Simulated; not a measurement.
Results of a calculation; reference values are marked as such.
The neodymium ion Nd5+, configuration [Kr] 4d10 4f2 5s2 5p5. Code: a radial shooting solver on a logarithmic mesh with Libxc functionals. Model: scalar-relativistic Kohn-Sham, LDA (Slater exchange, Perdew-Wang correlation), spin-polarised, spherical densities, finite nucleus; open shells are filled with parallel spins first (spin-orbit coupling, left out, can overturn this in heavy ions); Fermi nuclear charge, rms radius 4.9123 fm.

Unscreened Slater integrals over Kohn-Sham orbitals (hartree). They are taken over the spin-up orbitals.

| integral | value |
|---|---|
| F0(4f,4f) | 1.0442 |
| F2(4f,4f) | 0.50338 |
| F4(4f,4f) | 0.31717 |
| F6(4f,4f) | 0.22856 |
| F0(4f,5p) | 0.69455 |
| F2(4f,5p) | 0.25335 |
| G2(4f,5p) | 0.12716 |
| G4(4f,5p) | 0.10115 |
| F0(4f,5s) | 0.75692 |
| G3(4f,5s) | 0.14502 |
| F0(4f,4d) | 1.1491 |
| F2(4f,4d) | 0.55619 |
| F4(4f,4d) | 0.35616 |
| G1(4f,4d) | 0.65747 |
| G3(4f,4d) | 0.41329 |
| G5(4f,4d) | 0.29235 |
| F0(5p,5p) | 0.58509 |
| F2(5p,5p) | 0.31842 |
| F0(5p,5s) | 0.61574 |
| G1(5p,5s) | 0.41766 |
| F0(5p,4d) | 0.72319 |
| F2(5p,4d) | 0.21873 |
| G1(5p,4d) | 0.063191 |
| G3(5p,4d) | 0.062170 |
| F0(5s,5s) | 0.65378 |
| F0(5s,4d) | 0.79381 |
| G2(5s,4d) | 0.089751 |
| F0(4d,4d) | 1.2915 |
| F2(4d,4d) | 0.65744 |
| F4(4d,4d) | 0.44014 |

Derived for the open shells (J is the average intra-shell exchange parameter used in DFT+U). 4f: F4/F2 = 0.630, F6/F2 = 0.454, J = (286 F2 + 195 F4 + 250 F6)/6435 = 0.04086 hartree. 5p: J = F2/5 = 0.06368 hartree.

Timing: the run behind this took 0.23 s of wall time on one thread (processor not recorded).
